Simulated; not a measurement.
The numbers below are computed, except where a source is named.
N VI, configuration 1s1 2s1 (not the ground configuration).

Level of theory: non-relativistic Kohn-Sham, BLYP, spin-polarised, spherical densities, point nucleus; open shells are filled with parallel spins first (a radial shooting solver on a logarithmic mesh with Libxc functionals).

Energy parts (hartree):
part                     energy
total                 -29.35079
kinetic                29.35079
electron-nucleus      -59.93131
Hartree                 4.01553
exchange-correlation   -2.78580

Orbitals (lengths in bohr, moments of r in powers of bohr; <r^-3> diverges for s and p1/2; r(90%) holds 90 % of the orbital's charge):
[
 {"orbital": "1s up", "occ.": "1", "eigenvalue (hartree)": "-21.58789", "<r^2>": "0.06254", "<r^4>": "0.009957", "r(90%)": "0.385", "<r^-3>": "-"},
 {"orbital": "2s up", "occ.": "1", "eigenvalue (hartree)": "-4.50257", "<r^2>": "1.006", "<r^4>": "1.674", "r(90%)": "1.42", "<r^-3>": "-"}
]

The highest occupied level is 2s up at -122.52 eV. Spin moment in Bohr magnetons: 2. The density falls to 0.001 e/bohr^3 at r = 1.96 bohr.

Run on one thread of a shared host, so times are rough (Arm Neoverse N1): 0.06 s of CPU time, 0.06 s wall, 12 iterations on 2476 mesh points.
